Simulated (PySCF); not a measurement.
fluoronium with 1 HF (F2H3), SMILES F.[FH2+] (of its parts, which are bonded in the computed structure), charge +1, multiplicity 1.

Geometry optimised at ωB97X-D3(BJ)/def2-TZVP.

Level of theory: PBE/def2-TZVPD (PySCF).

Isolated molecule, no solvent.

Computed frontier levels, gap, dipole moment and polarisability:
| Item | Result |
|---|---|
| highest occupied level | -18.58 eV |
| lowest empty level | -7.55 eV |
| orbital gap | 11.03 eV |
| dipole moment about the centre of nuclear charge | 0.00 D |
| mean static polarisability | 10.4 bohr³ (1.54 Å³) |
| polarisability, principal values | 7.9, 9.1, 14.1 bohr³ |
